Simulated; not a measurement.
Values are calculated unless marked as measured or tabulated.
Species: Rg I. Configuration: [Rn] 5f14 6d10 6f1 (a chosen configuration; the ground configuration is not known). Level of theory: Dirac Kohn-Sham, PBE, spin-unpolarised, spherical densities, point nucleus; open shells fill j = l - 1/2 first (a radial shooting solver on a logarithmic mesh with Libxc functionals).

Normalised radial functions P(r) = r R(r) (large component), r in bohr:

r	6d3/2
0.002381	0.0005
0.003468	0.0012
0.005011	0.0026
0.007239	0.0059
0.01054	0.0134
0.01523	0.0293
0.02201	0.0607
0.03206	0.1151
0.04632	0.1816
0.06692	0.2116
0.09747	0.1098
0.1408	-0.1372
0.2035	-0.2864
0.2963	-0.0118
0.4282	0.3944
0.6186	0.2227
0.901	-0.4614
1.302	-0.8549
1.881	-0.7232
2.718	-0.3832
3.958	-0.1247
5.719	-0.0228
8.263	-0.0018
12.03	0.0000
17.39	0.0000
25.12	0.0000
36.59	0.0000
52.87	0.0000

6d3/2: eigenvalue -15.054 eV, 3 radial nodes at r = 0.117, 0.299, 0.706 bohr, <r> = 1.72 bohr, 90 % of the charge inside 2.61 bohr.

The run behind this took 0.26 s on one thread (processor not recorded).
